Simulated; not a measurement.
C8H16 can be A, `CC(C)=CC(C)(C)C`, or B, `C[C@@H]1CCC[C@@H](C)C1`.

Calculated with an electronic-structure code (gas phase, PBE0-D4/def2-TZVP geometries, no zero-point term in ΔE). CCSD(T)/CBS adds triple-zeta CCSD(T) − MP2 to the extrapolated MP2 energy (def2 sets, frozen cores). Functionals use def2-TZVPP.

(1) Which isomer does CCSD(T)/CBS put lower? Give the gap. (Estimate.)

(2) Give E(B) − E(A) in kcal/mol with ωB97M-V, B2PLYP, CCSD/def2-TZVPP, LDA (SPW92), HF/def2-TZVPP, PBE-D4, CCSD(T)/def2-SVP. (An estimate is asked.)

Largest T1 diagnostic: 0.009.

Answers

(1) Computed: B, by 19.3 kcal/mol.

(2) The program gave: ωB97M-V -20.2, B2PLYP -17.1, CCSD/def2-TZVPP -20.1, LDA (SPW92) -24.1, HF/def2-TZVPP -18.4, PBE-D4 -18.6, CCSD(T)/def2-SVP -21.3. None reverses the order clearly.

Leaving LDA and LC-ωPBE aside and taking each functional with its dispersion term where it has one, the values, not all of them listed here, spread over 10.3 kcal/mol, from PBE-QIDH to BLYP-D4. LDA lies −6.1 kcal/mol from PBE without D4. From r2SCAN to r2SCAN0 (25 % exact exchange), in def2-TZVPP and without D4, E(B) − E(A) moves by −2.7 kcal/mol.

Wall-clock times of runs on species here (24 atoms): PBE-D4/def2-TZVPP single point (2 runs), 8.5 to 13 s each; CCSD(T)/def2-TZVPP single point (2 runs), 26 to 44 s each. They ran on one NVIDIA H100 GPU, with 4 to 5 threads of AMD EPYC 7R13. The hosts and some GPUs were shared, so the times are rough. The program was a development build.
